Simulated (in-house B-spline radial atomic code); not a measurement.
Ionisation energies with and without relativity, with size and susceptibility from the Dirac run. Dirac energy differences include first-order Breit, QED and recoil terms. NIST's values go from ground level to ground level; the uncertainty of those that are theory runs from under 0.1 % in few-electron ions to several per cent in heavy many-electron ones. Computed with an all-electron radial atomic-structure program (B-spline basis): non-relativistic Hartree-Fock and Dirac-Hartree-Fock, averages of the configuration (point nuclei without relativity, finite nuclei with it).

Some pairs differ by more than the removed electron.

| ion | configuration | configuration after | ionisation non-relativistic (eV) | ionisation Dirac Breit and QED (eV) | tabulated value (eV) | tabulated kind | radius at density 0.001 (bohr) | diamagnetic susceptibility (10⁻⁶ cm³/mol) |
| --- | --- | --- | --- | --- | --- | --- | --- | --- |
| O | [He] 2s2 2p4 | [He] 2s2 2p3 | 14.581 | 14.570 | 13.61806 | measured | 3.205 | -8.9188 |
| Ti | [Ar] 3d2 4s2 | [Ar] 3d2 4s1 | ? | ? | ? | measured | ? | ? |
| Se | [Ar] 3d10 4s2 4p4 | [Ar] 3d10 4s2 4p3 | 9.940 | 9.906 | 9.752368 | measured | 4.283 | -32.466 |
| Rb | [Kr] 5s1 | [Ar] 3d10 4s2 4p6 | 3.742 | 3.799 | 4.177128 | measured | 4.441 | -52.903 |
| Zr | [Kr] 4d2 5s2 | [Kr] 4d2 5s1 | 5.440 | 5.600 | 6.634126 | measured | 5.153 | -54.626 |
| Tc | [Kr] 4d5 5s2 | [Kr] 4d5 5s1 | ? | ? | ? | measured | ? | ? |
| I | [Kr] 4d10 5s2 5p5 | [Kr] 4d10 5s2 5p4 | ? | ? | ? | measured | ? | ? |
| Xe | [Kr] 4d10 5s2 5p6 | [Kr] 4d10 5s2 5p5 | 11.685 | 11.668 | 12.12984 | measured | 4.414 | -48.469 |
| La | [Xe] 5d1 6s2 | [Xe] 5d2 | 3.883 | 4.910 | 5.5769 | measured | 5.544 | -79.984 |
| Eu | [Xe] 4f7 6s2 | [Xe] 4f7 6s1 | 4.496 | 4.741 | 5.670385 | measured | 5.345 | -69.867 |
| Dy | [Xe] 4f10 6s2 | [Xe] 4f10 6s1 | 4.624 | 4.913 | 5.939061 | measured | 5.266 | -65.732 |
| Re | [Xe] 4f14 5d5 6s2 | [Xe] 4f14 5d5 6s1 | 6.128 | 7.201 | 7.83352 | measured | 4.768 | -55.172 |
| Ac | [Rn] 6d1 7s2 | [Rn] 7s2 | 6.057 | 4.277 | 5.380235 | measured | 5.625 | -92.229 |
| Np | [Rn] 5f4 6d1 7s2 | [Rn] 5f4 6d1 7s1 | 4.411 | 5.326 | 6.26554 | measured | 5.422 | -84.829 |

Question: Fill in the row of Ti.

Answer: ionisation non-relativistic (eV): 5.795; ionisation Dirac Breit and QED (eV): 5.836; tabulated value (eV): 6.82812; radius at density 0.001 (bohr): 4.924; diamagnetic susceptibility (10⁻⁶ cm³/mol): -39.413.

Question: Fill in the row of Tc.

Answer: ionisation non-relativistic (eV): 6.136; ionisation Dirac Breit and QED (eV): 6.392; tabulated value (eV): 7.11938; radius at density 0.001 (bohr): 4.846; diamagnetic susceptibility (10⁻⁶ cm³/mol): -48.727.

Question: Fill in the row of I.

Answer: ionisation non-relativistic (eV): 10.297; ionisation Dirac Breit and QED (eV): 10.270; tabulated value (eV): 10.45124; radius at density 0.001 (bohr): 4.528; diamagnetic susceptibility (10⁻⁶ cm³/mol): -49.108.

Cost: 56 timed runs behind this took 0.03 to 3.4 s of wall time each (median 0.54 s), on one thread (processor not recorded).
